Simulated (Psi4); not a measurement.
C6H13O3, charge +1, singlet, at the geometry of the source list. Base run: MP2/STO-3G (Psi4).

Here is a job for Psi4.
```
memory 2 GB

molecule mol {
1 1
  C     2.406900    1.333700    1.050800
  O     1.197800    0.585500    0.981100
  C     1.337000   -0.754000    0.514000
  C    -0.067900   -1.157100    0.022400
  C    -0.050300   -2.124100   -1.142000
  O    -0.669500    0.118300   -0.394000
  C    -2.096600    0.377300    0.030900
  C    -2.536200    1.652400   -0.544000
  O    -2.619300   -0.437000    0.687100
  H     3.092000    0.874000    1.763500
  H     2.885300    1.399300    0.070800
  H     2.132200    2.325600    1.401800
  H     1.680900   -1.411500    1.315800
  H     2.057300   -0.791100   -0.313100
  H    -0.672900   -1.549800    0.847400
  H    -1.061600   -2.389100   -1.435600
  H     0.463800   -1.691200   -1.996500
  H     0.466800   -3.031300   -0.845600
  H     0.036700    0.758000    0.106000
  H    -2.751500    1.512400   -1.603500
  H    -3.453200    1.971600   -0.052600
  H    -1.777700    2.428100   -0.464600
}

set basis sto-3g
set reference rhf

energy('mp2')
print_variables()
```

The base run was repeated with changes; each row names its change, and settings that it needs were set with it.

| change | ΔE vs base (eV) | SCF-reference <S^2> | SCF cycles |
|---|---|---|---|
| base | 0.00 | 0.000 | 14 |
| reference = unrestricted | 0.00 | 0.000 | 14 |
| charge = 1; multiplicity = 3 | 5.63 | 2.008 | 21 |
| charge = 2; multiplicity = 4 | 18.53 | 3.768 | 26 |
| charge = 3; multiplicity = 1 | (withheld) | 0.000 | 26 |
| charge = 1; multiplicity = 5 | 15.56 | 6.015 | 27 |
| charge = 2; multiplicity = 2 | 12.74 | 0.761 | 26 |
| charge = 0; multiplicity = 2 | (withheld) | (withheld) | 17 |

Task: Fill in the missing entries.

Result: 
- charge = 3; multiplicity = 1, ΔE vs base (eV): 31.31
- charge = 0; multiplicity = 2, ΔE vs base (eV): 1.72
- charge = 0; multiplicity = 2, SCF-reference <S^2>: 0.754

Open shells are given as the SCF converged; they aren't shown to be the lowest states, and a large step between rows can be another state.

All states are at the same geometry, so the differences are vertical. Another spin state of an ion may lie lower. The neutral radical comes out above the cation because the minimal STO-3G basis is too small to describe the added electron; a real cation binds an electron, so the sign of that entry is an artefact of the basis. A row whose <S^2> is well above S(S+1) is a mixture of spin states.
